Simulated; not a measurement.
Basis sets compared for Al(SMe2)Cl3 (C2H6AlCl3S). Charge 0, multiplicity 1. Geometry PBE-D4/def2-SVP. The program on 2 threads of AMD EPYC 7R13 on a shared host and a share (18 GiB) of an NVIDIA H100 80GB HBM3; times are rough, and most runs start from earlier orbitals.

Cartesian coordinates in Å:
```
Al 0.453 -1.236 -1.464
S -0.734 0.550 -0.354
C 0.664 1.582 0.198
C -1.210 -0.291 1.192
H 1.426 0.946 0.690
H 0.290 2.373 0.875
H 1.090 2.033 -0.718
H -0.329 -0.805 1.624
H -1.639 0.448 1.894
H -1.975 -1.038 0.907
Cl 1.258 -0.174 -3.122
Cl -1.151 -2.597 -1.779
Cl 1.857 -1.791 0.057
```

Binding counts from free atoms (Al doublet, S triplet, C triplet, H doublet, Cl doublet) in the same basis, without a counterpoise term.

```json
{"level": "PBE-D4/def2-SVP", "functions": "148", "energy (Eh)": "-2099.6228", "HOMO (eV)": "-6.95", "LUMO (eV)": "-1.07", "binding per atom (eV)": "3.76", "wall time": "2.9 s"}
{"level": "PBE0-D4/def2-SVP", "functions": "148", "energy (Eh)": "-2099.8171", "HOMO (eV)": "-8.42", "LUMO (eV)": "-0.09", "binding per atom (eV)": "3.72", "wall time": "4.5 s"}
```

(1) Estimate the rows for PBE-D4/def2-TZVP, PBE0-D4/def2-TZVP.

## Answers

(1) 
```tsv
level	functions	energy (Eh)	HOMO (eV)	LUMO (eV)	binding per atom (eV)	wall time
PBE-D4/def2-TZVP	283	-2100.4163	-7.16	-1.44	3.74	3.1 s
PBE0-D4/def2-TZVP	283	-2100.5998	-8.56	-0.45	3.70	3.8 s
```
